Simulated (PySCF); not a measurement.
H4F2Ga2, charge +2, singlet, at a GFN2-xTB geometry of the parent state (such geometries of metal compounds can be far from the true shape) (a state made from the parent by changing its charge).

Here is a job for PySCF.
```python
from pyscf import gto, scf, dft

mol = gto.Mole()
mol.atom = '''
    Ga    1.56446201    0.01320108    0.00068489
    Ga   -1.56446201   -0.01320108   -0.00068489
    F    -0.01047728    1.24119614    0.00902794
    H     2.15845771    0.00795785    1.41089961
    H     2.15951905    0.02847765   -1.40900930
    F     0.01047728   -1.24119614   -0.00902794
    H    -2.15951905   -0.02847765    1.40900930
    H    -2.15845771   -0.00795785   -1.41089961
'''
mol.basis = '6-31g*'
mol.charge = 2
mol.verbose = 5
mol.build()

mf = dft.RKS(mol)
mf.xc = 'lda,vwn'
mf = mf.density_fit(auxbasis='def2-universal-jkfit')
mf.kernel()
mf.analyze()
```

### Question
Predict the HOMO energy from DF-SVWN5/6-31G* in PySCF.

### Answer
-19.89 eV

### Question
Estimate the HOMO-LUMO gap that DF-SVWN5/6-31G* returns for this input.

### Answer
0.44 eV

### Question
Give the total energy at the level DF-SVWN5/6-31G*.

### Answer
-4043.010229 Ha
